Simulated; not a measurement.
Species: Xe III. Configuration: [Kr] 4d10 5s1.75 5p4 6p0.25 (fractional occupations, a model configuration). All-electron calculation, scalar-relativistic Kohn-Sham, LDA (Slater exchange, Perdew-Zunger correlation), spin-polarised, spherical densities, finite nucleus; open shells are filled with parallel spins first (spin-orbit coupling, left out, can overturn this in heavy ions); Fermi nuclear charge, rms radius 4.7859 fm. Program: a radial shooting solver on a logarithmic mesh with Libxc functionals.

Unscreened Slater integrals over Kohn-Sham orbitals (eV). They are taken over the spin-up orbitals.

| integral | value |
|---|---|
| F0(6p,6p) | 4.9533 |
| F2(6p,6p) | 2.7113 |
| F0(6p,5p) | 6.1808 |
| F2(6p,5p) | 1.7270 |
| G0(6p,5p) | 0.35334 |
| G2(6p,5p) | 0.48928 |
| F0(6p,5s) | 6.2970 |
| G1(6p,5s) | 0.59518 |
| F0(6p,4d) | 6.6453 |
| F2(6p,4d) | 0.79761 |
| G1(6p,4d) | 0.19896 |
| G3(6p,4d) | 0.19930 |
| F0(5p,5p) | 11.888 |
| F2(5p,5p) | 6.4379 |
| F0(5p,5s) | 12.720 |
| G1(5p,5s) | 8.4953 |
| F0(5p,4d) | 14.819 |
| F2(5p,4d) | 4.2305 |
| G1(5p,4d) | 1.3048 |
| G3(5p,4d) | 1.2301 |
| F0(5s,5s) | 13.821 |
| F0(5s,4d) | 16.849 |
| G2(5s,4d) | 2.0575 |
| F0(4d,4d) | 28.024 |
| F2(4d,4d) | 14.189 |
| F4(4d,4d) | 9.4291 |

Derived for the open shells (J is the average intra-shell exchange parameter used in DFT+U). 5p: J = F2/5 = 1.288 eV. 6p: J = F2/5 = 0.5423 eV.

Cost: the run behind this took 0.21 s on one thread (processor not recorded).
